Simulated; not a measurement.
All-electron atom: Cm XLIV in [Kr] 4d10 4f7. Calculated with a radial shooting solver on a logarithmic mesh with Libxc functionals: scalar-relativistic Kohn-Sham, r2SCAN, spin-polarised, spherical densities, finite nucleus; open shells are filled with parallel spins first (spin-orbit coupling, left out, can overturn this in heavy ions); meta-GGA in the generalised Kohn-Sham scheme; Fermi nuclear charge, rms radius 5.8153 fm.

Unscreened Slater integrals over Kohn-Sham orbitals (cm^-1). They are taken over the spin-up orbitals.

integral,value
"F0(4f,4f)",679640
"F2(4f,4f)",362830
"F4(4f,4f)",237530
"F6(4f,4f)",174040
"F0(4f,4d)",648120
"F2(4f,4d)",323370
"F4(4f,4d)",210110
"G1(4f,4d)",332190
"G3(4f,4d)",229250
"G5(4f,4d)",168470
"F0(4f,4p)",651850
"F2(4f,4p)",329740
"G2(4f,4p)",263140
"G4(4f,4p)",192890
"F0(4f,4s)",675720
"G3(4f,4s)",243270
"F0(4d,4d)",631330
"F2(4d,4d)",321950
"F4(4d,4d)",218910
"F0(4d,4p)",633970
"F2(4d,4p)",324990
"G1(4d,4p)",406220
"G3(4d,4p)",259400
"F0(4d,4s)",653800
"G2(4d,4s)",325820
"F0(4p,4p)",638290
"F2(4p,4p)",332290
"F0(4p,4s)",658040
"G1(4p,4s)",439180
"F0(4s,4s)",680750

Derived for the open shells (J is the average intra-shell exchange parameter used in DFT+U). 4f: F4/F2 = 0.655, F6/F2 = 0.480, J = (286 F2 + 195 F4 + 250 F6)/6435 = 30090 cm^-1.

The run behind this needed 0.19 s (wall time) on one thread (processor not recorded).
